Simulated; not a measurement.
Computed with an electronic-structure code on PBE0-D4/def2-TZVP structures; ΔE is electronic, products minus reactants. CCSD(T)/CBS adds triple-zeta CCSD(T) − MP2 to the extrapolated MP2 energy (def2 sets, frozen cores). This one scheme is used for every species. One conformer a species, not always the lowest.

Reaction (redistribution): `COB(N)O` + `[F][AlH][F]` → `NBO` + `C[O][Al]([F])[F]`

```
           species  CCSD/CBS(def2) energy (Eh)
         `COB(N)O`                  -271.61520
     `[F][AlH][F]`                  -442.33604
             `NBO`                  -157.15369
`C[O][Al]([F])[F]`                  -556.80254
```

(1) Work out ΔE.

(2) What do rigid-rotor, harmonic-oscillator terms from PBE0-D4/def2-TZVP frequencies (298.15 K, 1 bar) make of the CCSD(T)/CBS value? (An estimate is asked.)

Largest T1 diagnostic among the species: 0.013.

## Answers

(1) ΔE = (-157.15369) + (-556.80254) − (-271.61520) − (-442.33604) = -0.00499 Eh = -3.1 kcal/mol. CCSD(T)/CBS gives -2.9 kcal/mol.

(2) The program gave: ΔZPE = +0.9 kcal/mol, ΔH = -1.7 kcal/mol, ΔS = 19 J/(mol·K), ΔG = -3.1 kcal/mol.

At CCSD(T), def2-SVP lies +2.8 kcal/mol from the extrapolated value and def2-TZVPP +0.2 kcal/mol. From BLYP to BHLYP (50 % exact exchange), in def2-TZVPP and without D4, ΔE moves by +1.3 kcal/mol. Leaving LDA and LC-ωPBE aside and taking each functional with its dispersion term where it has one, the values, not all of them listed here, spread over 4.4 kcal/mol, from B2PLYP to B97M-V. LDA lies +3.2 kcal/mol from PBE without D4.

Wall times of runs on species here (4 to 11 atoms): PBE0-D4/def2-TZVPP single point (4 runs), 1.6 to 2.6 s each; CCSD(T)/def2-SVP single point (4 runs), 0.97 to 4.4 s each; PBE0-D4/def2-TZVP relaxation (4 runs), 9.5 to 36 s each; PBE0-D4/def2-TZVP vibrational analysis (4 runs), 21 s to 1.9 min each. They ran on 2 to 4 threads (processor not recorded). The program was a development build.
